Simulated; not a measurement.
Consider the formal exchange of groups at the Nb–F bond: `[O]=[Nb]([OH])([F])[F]` + CH₄ → `[CH3][Nb](=[O])([OH])[F]` + H–F.

Program: an electronic-structure code. Geometries: PBE0-D4/def2-TZVP. ΔE: electronic, gas phase. CBS: MP2 limit from def2 TZ/QZ plus the TZ coupled-cluster correction, frozen cores. This one scheme is used for every species. Functionals use def2-TZVPP. B3LYP here is the variant with VWN-RPA as its local correlation; programs differ in this. Elements past krypton have def2 core potentials. For Nb outer-core shells are correlated without core-valence functions, which leaves a few kJ/mol of doubt a bond. One conformer a species, not always the lowest.

CCSD(T)/CBS gives +41.5 kcal/mol.

Another level gave +42.6 kcal/mol. Which?
A. r2SCANh-D4/def2-TZVPP
B. CCSD/def2-TZVPP
C. B3LYP/def2-TZVPP
D. PBE0/def2-TZVPP

B. CCSD/def2-TZVPP 42.6, r2SCANh-D4 45.9, B3LYP 46.8, PBE0 44.2 kcal/mol.

Largest T1 diagnostic among the species: 0.022, so the coupled-cluster value is less sure than usual.

From PBE to PBE0 (25 % exact exchange), in def2-TZVPP and without D4, ΔE moves by −1.1 kcal/mol. At CCSD(T), def2-SVP lies +6.4 kcal/mol from the extrapolated value and def2-TZVPP +0.9 kcal/mol. The D4 term adds −1.3 kcal/mol with B3LYP and −0.8 kcal/mol with PBE0; it sums over pairs of atoms, weighted by their polarisabilities, and B3LYP, whose exchange is more repulsive, gets the larger term.

CCSD(T)/CBS has its own doubt, a few kJ/mol and more with outer-core shells, so smaller differences from it don't rank the levels.

Wall times of runs on species here (2 to 9 atoms): PBE0-D4/def2-TZVPP single point (4 runs), 0.15 to 10 s each; CCSD(T)/def2-SVP single point (4 runs), 0.15 to 27 s each; PBE0-D4/def2-TZVP relaxation (4 runs), 0.76 to 71 s each; CCSD(T)/def2-TZVPP single point (4 runs), 0.25 s to 4.6 min each. They ran on 2 to 4 threads of AMD EPYC or Intel Xeon at 2.6 GHz (where recorded). Some hosts were shared, so the times are rough. The program was a development build.
